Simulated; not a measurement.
Energy profile

The step: C₂H₇AlO ([CH3][Al]([CH3])[OH]) + SiH₄ → CH₇AlOSi ([CH3][Al]([OH])[SiH3]) + CH₄; bonds formed: Al1–Si6, C2–H5; bonds broken: Al1–C2, H5–Si6 (atoms numbered as in the saddle structure below).

```
atom    x (Å)    y (Å)    z (Å)
 Al1  -0.2458   0.5921  -0.2873
  C2   1.6969   0.7692   0.4734
  C3  -0.2874  -0.1896  -2.0667
  O4  -1.0792   1.9736   0.2660
  H5   0.6097  -0.1926   0.9190
 Si6  -0.7798  -1.4091   1.3775
  H7   1.9984   0.8368   1.5197
  H8   1.7222   1.8034   0.0949
  H9   2.4146   0.1641  -0.0806
 H10   0.1219   0.5082  -2.8044
 H11  -1.3065  -0.4340  -2.3786
 H12   0.3028  -1.1085  -2.1131
 H13  -2.0202   2.1035   0.1721
 H14  -0.6586  -1.2655   2.8557
 H15  -2.2419  -1.4050   1.0598
 H16  -0.2469  -2.7463   0.9927
```

Electronic energies by CCSD(T) at an estimated basis limit (MP2 extrapolated from triple and quadruple zeta, plus CCSD(T) − MP2 in triple zeta), on PBE0-D4/def2-TZVP structures; C₂H₁₁AlOSi, closed shell; no counterpoise correction. Basis: def2-TZVPP and def2-QZVPP; cores frozen in the correlated methods. Extrapolation: Hartree–Fock as exp(−7.88 √X), correlation as X^−2.97.

Task: Give the profile in eV, counted from the separated reactants. (To be estimated.)

Result: By the calculation:
```tsv
point	eV
separated: C₂H₇AlO (linked as [CH3][Al]([CH3])[OH]; Al1, C2, C3, O4, H7, H8, H9, H10, H11, H12, H13; singlet) + SiH₄ (H5, Si6, H14, H15, H16; singlet)	0.000
start structure	-0.169
saddle	1.629
end structure	-0.209
separated: CH₇AlOSi (linked as [CH3][Al]([OH])[SiH3]; Al1, C3, O4, Si6, H10, H11, H12, H13, H14, H15, H16; singlet) + CH₄ (C2, H5, H7, H8, H9; singlet)	-0.108
```

The T1 diagnostic stays at or below 0.013.

For scale, one of the runs: CCSD(T)/def2-TZVPP, 331 basis functions, launched by `dft run in.yaml --threads 8 --pin off --events-out ev --progress --plain --max-ram 19148MiB`. Hardware: 8 CPU threads of an Arm Neoverse V2, shared host. Wall time 3.7 min; peak host memory 14 GiB.
